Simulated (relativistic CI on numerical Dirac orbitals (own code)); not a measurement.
# Inner-shell lines of Og¹⁰⁵⁺

Computed by Dirac-Coulomb-Breit CI, orbitals from a KLI potential per configuration, model QED (radiative potential, 1s self-energy scaled to tabulated hydrogen-like ionisation energies up to Z = 110 and extrapolated), unscaled Slater integrals (own radial code, finite nucleus).

Configurations in the expansion (outside the closed core 1s2 2p6): 2s2 3s2 3p, 2s 3s2 3p2, 2s 3s2 3p 4p, 2s 3s 3p3, 2s 3s 3p2 4p, 2s2 3s 3p2. Levels of other configurations are missing.

The table holds the strongest lines. The upper levels have an inner-shell vacancy. Auger decay, open to those above the ionisation limit, is not computed, and radiative decays to configurations outside the model are missing too. Absolute energies can be off by a few tenths of a per cent, so close lines can change order. LS names give the leading component, which can be well under half, for lower levels too. Brackets number the levels in order of energy.

```tsv
E (eV)	Upper	Lower	A (s⁻¹)	gA (s⁻¹)
35486.2	2s 3s 3p3 4P°_5/2 [16]	2s2 3s 3p2 2D_5/2 [5]	3.38e+15	2.03e+16
35513.8	2s 3s2 3p2 4P_1/2 [11]	2s2 3s2 3p 2P°_1/2 [1]	7.33e+15	1.47e+16
35520.6	2s 3s 3p3 4P°_5/2 [16]	2s2 3s 3p2 4P_3/2 [4]	3.81e+15	2.29e+16
35522.8	2s 3s2 3p2 4P_3/2 [12]	2s2 3s2 3p 2P°_3/2 [3]	3.14e+15	1.26e+16
35530.8	2s 3s 3p3 4D°_7/2 [24]	2s2 3s 3p2 4P_5/2 [8]	4.84e+15	3.87e+16
35531.0	2s 3s2 3p2 2D_5/2 [13]	2s2 3s2 3p 2P°_3/2 [3]	4.85e+15	2.91e+16
35533.2	2s 3s 3p3 2P°_3/2 [17]	2s2 3s 3p2 2D_5/2 [5]	3.73e+15	1.49e+16
35536.0	2s 3s2 3p2 2P_1/2 [14]	2s2 3s2 3p 2P°_3/2 [3]	4.89e+15	9.78e+15
35554.8	2s 3s2 3p2 2D_3/2 [15]	2s2 3s2 3p 2P°_3/2 [3]	1.75e+15	7.00e+15
35568.0	2s 3s 3p3 2P°_3/2 [19]	2s2 3s 3p2 2P_1/2 [6]	1.99e+15	7.97e+15
35623.0	2s 3s 3p3 2P°_3/2 [19]	2s2 3s 3p2 2D_5/2 [5]	1.87e+15	7.50e+15
39691.9	2s 3s2 3p2 2D_3/2 [15]	2s2 3s2 3p 2P°_1/2 [1]	1.47e+15	5.90e+15
39704.6	2s 3s 3p3 2D°_5/2 [26]	2s2 3s 3p2 2D_5/2 [5]	1.80e+15	1.08e+16
39705.7	2s 3s 3p3 4S°_3/2 [25]	2s2 3s 3p2 4P_3/2 [4]	1.92e+15	7.68e+15
39734.1	2s 3s2 3p2 2P_3/2 [21]	2s2 3s2 3p 2P°_3/2 [3]	2.36e+15	9.44e+15
46299.7	2s 3s 3p2 4p 4P°_3/2 [37]	2s2 3s 3p2 4P_1/2 [2]	1.62e+15	6.47e+15
46349.9	2s 3s 3p2 4p 4D°_7/2 [58]	2s2 3s 3p2 2D_5/2 [5]	1.62e+15	1.30e+16
46361.7	2s 3s2 3p 4p 4D_3/2 [34]	2s2 3s2 3p 2P°_1/2 [1]	1.70e+15	6.80e+15
46364.9	2s 3s 3p2 4p 6D°_5/2 [57]	2s2 3s 3p2 4P_3/2 [4]	1.31e+15	7.87e+15
46440.7	2s 3s2 3p 4p 2D_5/2 [52]	2s2 3s2 3p 2P°_3/2 [3]	1.76e+15	1.06e+16
```

Run time: the calculation behind this took 1.2 s on one thread (processor not recorded).
